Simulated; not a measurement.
Values are calculated unless marked as measured or tabulated.
All-electron atom: Fm37+ in [Kr] 4d10 4f14 5s2 5p1. Level of theory: scalar-relativistic Kohn-Sham, LB94 model potential, spin-polarised, spherical densities, finite nucleus; open shells are filled with parallel spins first (spin-orbit coupling, left out, can overturn this in heavy ions); Fermi nuclear charge, rms radius 5.89 fm (estimated from 0.836 A^(1/3) + 0.57 fm) (a radial shooting solver on a logarithmic mesh with Libxc functionals).

Normalised radial functions P(r) = r R(r), r in bohr:

r,4d up,5p up
0.001247,0.0002,0.0132
0.001624,0.0003,0.0200
0.002114,0.0007,0.0300
0.002731,0.0013,0.0444
0.003556,0.0025,0.0660
0.00463,0.0050,0.0972
0.005981,0.0097,0.1397
0.007788,0.0190,0.1990
0.01014,0.0367,0.2755
0.0131,0.0684,0.3634
0.01706,0.1266,0.4565
0.02221,0.2262,0.5257
0.02869,0.3796,0.5279
0.03736,0.6079,0.4085
0.04865,0.8918,0.1267
0.06284,1.1503,-0.2695
0.08183,1.2484,-0.6429
0.1066,0.9735,-0.7026
0.1376,0.2370,-0.2624
0.1792,-0.8488,0.5351
0.2334,-1.7746,1.0290
0.3015,-2.0318,0.6090
0.3925,-1.5661,-0.5949
0.5111,-0.8035,-1.5538
0.6603,-0.2671,-1.4763
0.8597,-0.0477,-0.7318
1.119,-0.0040,-0.1807
1.446,-0.0001,-0.0209
1.883,0.0000,-0.0008

4d up: eigenvalue -2182.5 eV, 1 radial node at r = 0.146 bohr, <r> = 0.308 bohr, 90 % of the charge inside 0.453 bohr. 5p up: eigenvalue -1349.4 eV, 3 radial nodes at r = 0.0531, 0.151, 0.348 bohr, <r> = 0.568 bohr, 90 % of the charge inside 0.794 bohr.

Cost: the run behind this took 0.25 s of wall time on one thread (processor not recorded).
